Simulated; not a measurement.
# Relative stability

Two relaxed structures of C2H4SSi, singlet (PBE0-D4/def2-TZVP; forces vanish, vibrations not checked).

A:

```
8
angstrom
Si 0.6492 0.0300 0.7509
C -1.0324 1.2197 -1.4675
C -0.3648 0.7550 -0.5769
S -0.0540 -1.8994 1.3244
H -1.6249 1.6331 -2.2516
H 2.0519 -0.0238 0.2761
H 0.5429 0.8566 1.9743
H 0.1722 -2.4520 0.1203
```

B:

```
8
angstrom
Si -0.6493 -2.1585 2.0621
C -0.2531 -0.0510 -0.4770
C 0.6560 0.3887 0.3830
S 0.5836 -3.4926 1.3888
H -1.1779 0.4881 -0.6523
H 1.5820 -0.1501 0.5518
H 0.5110 1.3048 0.9454
H -0.1026 -0.9650 -1.0410
```

Program: an electronic-structure code. Basis: def2-TZVPP. Cores are frozen in the correlated methods. B3LYP uses VWN-RPA correlation.

(1) Which structure is lower at CCSD(T), and by how much? (To be estimated.)

T1 diagnostic: at most 0.018.

## Answers

(1) By the calculation: B, by 0.259 eV (electronic energy, against the other). By their contacts, A is C₂H₄SSi (C#C[SiH2]S) and B is a complex of C₂H₄ (C=C) + SiS.

All methods give the same order:

```tsv
method	E(B) − E(A) (eV)
PBE-D4	-0.401
r2SCAN-D4	-0.188
PBE0-D4	-0.286
B3LYP-D4	-0.358
wB97M-V	-0.310
HF	-0.082
MP2	-0.096
CCSD	-0.206
CCSD(T)	-0.259
```

For scale, one of the runs: CCSD(T)/def2-TZVPP, 202 basis functions, launched by `dft run in.yaml --threads 2 --pin off --events-out ev --progress --plain --max-ram 4352MiB`. Hardware: 2 CPU threads of an Arm Neoverse V1, shared host. Wall time 56 s; peak host memory 2.3 GiB.
